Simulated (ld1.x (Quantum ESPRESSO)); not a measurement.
## lanthanum: ultrasoft pseudisation with LDA (PZ), scalar-relativistic reference atom.

lanthanum, ultrasoft, made with ld1.x (Quantum ESPRESSO) 7.5 (LDA (PZ), scalar-relativistic). Core [Kr] 4d10, reference 4f0 5s2 5p6 5d1 6s0 6p0 (charge +2). Waves: 5s (bound): rcut 1.95, rcutus 2.55 bohr; 6s (bound, empty): rcut 1.95, rcutus 2.55 bohr; 5p (bound): rcut 2.25, rcutus 2.60 bohr; 6p (bound, empty): rcut 2.25, rcutus 2.60 bohr; 5d (bound): rcut 3.00, rcutus 3.80 bohr; 5d channel at -0.45 Ry: rcut 3.00, rcutus 3.80 bohr; 4f (bound, empty): rcut 0.65, rcutus 0.85 bohr; 4f channel at 3.9 Ry: rcut 0.65, rcutus 0.85 bohr. Local part: all-electron potential smoothed inside 1.10 bohr (lloc = -1). Core correction: Bessel-smoothed model core inside 0.50 bohr. Augmentation charge: PSQ, radius 0.55 bohr.

All-electron outer shells of the reference configuration (LDA (PZ), scalar-relativistic, ld1.x):

```json
{"shell": "4p", "level (eV)": "-212.45", "outermost node (bohr)": "0.34", "outermost maximum (bohr)": "0.63"}
{"shell": "4d", "level (eV)": "-116.66", "outermost node (bohr)": "0.32", "outermost maximum (bohr)": "0.68"}
{"shell": "5s", "level (eV)": "-51.77", "outermost node (bohr)": "0.77", "outermost maximum (bohr)": "1.41"}
{"shell": "5p", "level (eV)": "-35.08", "outermost node (bohr)": "0.83", "outermost maximum (bohr)": "1.58"}
{"shell": "4f", "level (eV)": "-17.32", "outermost node (bohr)": "–", "outermost maximum (bohr)": "0.75"}
{"shell": "5d", "level (eV)": "-14.87", "outermost node (bohr)": "0.95", "outermost maximum (bohr)": "2.16"}
{"shell": "6s", "level (eV)": "-13.69", "outermost node (bohr)": "1.83", "outermost maximum (bohr)": "3.39"}
{"shell": "6p", "level (eV)": "-9.95", "outermost node (bohr)": "2.13", "outermost maximum (bohr)": "4.03"}
```

(1) Does this generation succeed?

Results:

(1) No. ld1.x (Quantum ESPRESSO) 7.5 stopped with "chargeps: negative rho": the spherical valence density built from the smooth waves and the augmentation charge turned negative at some radius.

Cost: the run behind this lasted 0.96 s of wall time on one thread (processor not recorded).
